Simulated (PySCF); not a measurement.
**Pb(CO3) at several levels of theory**

Computed with PySCF 2.14.0 (density fitting, no spin-orbit coupling) at the geometry relaxed with PBE0:

```xyz
5
Pb(CO3) (singlet)
Pb    0.0000    0.0000   -0.4000
O     1.1142    0.0000    1.4497
O    -1.1142    0.0000    1.4497
C     0.0000    0.0000    2.2149
O     0.0000    0.0000    3.4094
```

| level | basis | state | HOMO (eV) | gap (eV) | charge on Pb1 (e) | dipole about the centre of mass (D) | largest force component (eV/Å) |
| --- | --- | --- | --- | --- | --- | --- | --- |
| PBE0 | Pb def2-SVP with ECP60, O def2-SVP, C def2-SVP | singlet | -7.28 | 3.93 | 0.86 | 8.40 | 0.02 |
| HF | the same | singlet | -11.10 | 10.21 | 1.14 | 10.28 | 1.95 |
| PBE0 | Pb def2-TZVP with ECP60, O def2-TZVP, C def2-TZVP | singlet | -7.44 | 4.03 | 0.91 | 8.66 | 0.96 |

Charges are Mulliken's, which hang on the basis. The relaxation used the grid (50, 194), these runs (75, 302) or, all-electron (x2c bases, spin-free X2C Hamiltonian), (99, 590).

Q: What does revPBE with Pb def2-SVP with ECP60, O def2-SVP, C def2-SVP give here?

A: state singlet, HOMO (eV) -5.79, gap (eV) 2.00, charge on Pb1 (e) 0.75, dipole about the centre of mass (D) 7.36, largest force component (eV/Å) 1.74. Time: 2.8 s on 2 threads of Arm Neoverse V2, with other jobs on the host, from an already converged density.

In the first row's basis the gap widens with exact exchange: 2.0 eV for revPBE (none); 3.9 eV for PBE0 (a fixed share); 10.2 eV for Hartree–Fock (rising or full at long range).
